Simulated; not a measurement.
Program: an electronic-structure code.

The input (input.yaml):

```yaml
crystal:
  periodic: [false, false, false]
  atoms:
    - { symbol: Ga, position_ang: [-0.208251, 0.153807, 0.214895] }
    - { symbol: H, position_ang: [-0.307274, 1.134303, 1.43169] }
    - { symbol: Cl, position_ang: [1.936387, -0.33303, -0.310817] }
    - { symbol: H, position_ang: [-1.196511, -0.228129, -0.938127] }
    - { symbol: Cl, position_ang: [-0.02092, -2.185411, 1.498215] }
    - { symbol: H, position_ang: [1.129469, -1.853638, 0.878144] }
basis:
  gaussian: { orbitals: def2-SVP }
hamiltonian:
  xc: pbe
  dispersion: d4
neb:
  order_check: false
  images: 5
  f_tol: 0.05
  max_iterations: 8
  final_atoms:
    - { symbol: H, position_ang: [0.06142302, 0.00392479, 2.11493212] }
    - { symbol: Cl, position_ang: [0.03428244, -2.75534017, 0.77823901] }
    - { symbol: H, position_ang: [-1.18941011, -0.11701524, -0.71668196] }
    - { symbol: Cl, position_ang: [2.06759432, -0.24464448, -0.91258134] }
    - { symbol: H, position_ang: [0.25764387, 0.68647875, 1.81042989] }
    - { symbol: Ga, position_ang: [0.10136646, -0.88550166, -0.30033773] }
  initial_path: idpp
```

Run as:

```bash
$ dft run input.yaml --threads 1 --pin off --max-ram 2048MiB --backend cpu --events-out ev --progress --plain --runs-dir out
```

Task: Does this input run?

Result: The input was rejected before any iteration.

```
Error: 6 input errors — fix all and re-run
  1. invalid value for `neb.final_atoms`: atom 0 is H but atom 0 of crystal.atoms is Ga — the final endpoint must list the same atoms in the same order
  2. invalid value for `neb.final_atoms`: atom 1 is Cl but atom 1 of crystal.atoms is H — the final endpoint must list the same atoms in the same order
  3. invalid value for `neb.final_atoms`: atom 2 is H but atom 2 of crystal.atoms is Cl — the final endpoint must list the same atoms in the same order
  4. invalid value for `neb.final_atoms`: atom 3 is Cl but atom 3 of crystal.atoms is H — the final endpoint must list the same atoms in the same order
  5. invalid value for `neb.final_atoms`: atom 4 is H but atom 4 of crystal.atoms is Cl — the final endpoint must list the same atoms in the same order
  6. invalid value for `neb.final_atoms`: atom 5 is Ga but atom 5 of crystal.atoms is H — the final endpoint must list the same atoms in the same order
```

Timing: the PBE-D4/def2-SVP path search behind this (6 atoms in its input) lasted 0.03 s of wall time on one thread of Arm Neoverse V1. The host was shared, and the program was a development build.
